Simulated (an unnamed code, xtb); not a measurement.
One start, two levels: C4H9N, drawn as C=CNCC.

```xyz
14

C      0.2211    -1.0680     0.2126
N     -0.0704     0.3459    -0.0099
C     -0.1991     0.8527    -1.3424
C     -0.4642     2.1366    -1.5639
C      0.3132    -1.3798     1.7027
H      1.1862    -1.3273    -0.2737
H     -0.5838    -1.6869    -0.2396
H     -0.1864     0.9938     0.8036
H     -0.0796     0.1843    -2.1867
H     -0.5891     2.8295    -0.7416
H     -0.5583     2.5033    -2.5778
H     -0.6500    -1.1431     2.2027
H      1.1255    -0.7825     2.1685
H      0.5350    -2.4585     1.8454
```
Charge 0, spin multiplicity 1.

With GFN2-xTB as run in xtb the first stationary point (saddle of order 2, 259i, 30i cm⁻¹; Cs, probably held by the symmetry of the start) lies 5.07 kcal/mol below the start; after following the imaginary mode down by a further 1.32 kcal/mol, the intended bonds are there; point group C1.

Task: What does PBE0-D3(BJ)/def2-TZVP, restricted (unnamed code) give from the same start?

Result: The same connectivity: the first stationary point (minimum) lies 6.84 kcal/mol below the start; the intended bonds are there; point group C1.
Bond lengths (Å): C1–N2 1.446, C1–C5 1.514, C1–H6 1.101, C1–H7 1.094, N2–C3 1.375, N2–H8 1.010, C3–C4 1.334, C3–H9 1.088, C4–H10 1.085, C4–H11 1.080, C5–H12 1.092, C5–H13 1.094, C5–H14 1.092; angles (°): N2–C1–C5 111.1, N2–C1–H6 112.0, N2–C1–H7 107.5, C5–C1–H6 109.7, C5–C1–H7 109.9, H6–C1–H7 106.5, C1–N2–C3 119.6, C1–N2–H8 113.9, C3–N2–H8 114.2, N2–C3–C4 126.9, N2–C3–H9 113.2, C4–C3–H9 119.8, C3–C4–H10 122.0, C3–C4–H11 120.2 (the first ones only). PBE0-D3(BJ): Another start of this set ends 8.20 kcal/mol lower at this level (CC(C)=CN; C1). Bonds are judged by distance (1.2 times the sum of covalent radii, 1.32 for bridging hydrogen, 1.5 where pieces are held stiffly; atoms across a flat four-ring of two O, N, S or halogen bridges, and doubly bridged s-block atoms, are not joined).
